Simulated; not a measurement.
Cost and result up the ladder for trans-Hf(py)2Cl4 (C₁₀H₁₀Cl₄HfN₂) (27 atoms). Charge 0, multiplicity 1. Geometry: r2SCAN-D4/def2-SVP.

Cartesian coordinates in Å:
```
C -2.7869 0.8435 -1.3936
C -4.1507 1.0434 -1.5864
C -5.0354 0.6800 -0.5690
C -4.5228 0.1299 0.6077
C -3.1462 -0.0371 0.7269
C 2.8792 -1.4503 -0.1591
C 4.2466 -1.6727 -0.0253
C 5.0356 -0.6832 0.5649
C 4.4273 0.4961 0.9997
C 3.0542 0.6460 0.8286
Cl 0.4501 2.1802 -0.9778
Cl -0.3656 -2.1885 0.9919
Cl 0.0673 -1.0078 -2.2094
Cl -0.1535 1.0229 2.2042
Hf -0.0001 0.0016 0.0024
N -2.2962 0.3133 -0.2571
N 2.2962 -0.3110 0.2601
H -2.0531 1.1103 -2.1592
H -4.5056 1.4775 -2.5234
H -6.1126 0.8240 -0.6918
H -5.1761 -0.1692 1.4299
H -2.6948 -0.4627 1.6274
H 2.2182 -2.1927 -0.6149
H 4.6783 -2.6106 -0.3807
H 6.1129 -0.8295 0.6844
H 5.0037 1.2971 1.4671
H 2.5300 1.5494 1.1526
```

The program on 2 threads of AMD EPYC 7R13 on a shared host and a share (18 GiB) of an NVIDIA H100 80GB HBM3. Times are rough, and most runs start from the orbitals of an earlier one. No level here is sound enough to serve as a yardstick. Binding counts from free atoms at the same level (C triplet, Cl doublet, Hf triplet, N quartet, H doublet; other spins of the atoms weren't run), without zero-point energy or a counterpoise term.

In the def2 sets Hf takes a core potential; there is no spin–orbit coupling. B3LYP takes the VWN-RPA correlation. Single mean-field runs in def2-TZVP are fitted with def2-universal-jkfit. No other spin state of charge 0 was run. Another isomer (singlet) lies 0.06 eV lower at PBE0-D4/def2-TZVP; other spin states weren't run for this one.

Run but left out: MP2/def2-TZVP, CCSD(T)/def2-SVP (restricted singlet, unstable towards broken spin symmetry).

```csv
level,functions,wall time,binding energy per atom (eV),remarks
PBE-D4/def2-SVP,322,2.8 s,5.08,restricted SCF unstable in HF
PBE0-D4/def2-SVP,322,3.2 s,4.96,restricted SCF unstable in HF
r2SCAN-D4/def2-TZVP,620,4 s,4.87,restricted SCF unstable in HF
PBE0-D4/def2-TZVP,620,4.2 s,4.89,restricted SCF unstable in HF
B3LYP-D4/def2-TZVP,620,4.2 s,4.82,restricted SCF unstable in HF
PBE-D4/def2-TZVP (with forces),620,6 s,5.00,restricted SCF unstable in HF
```
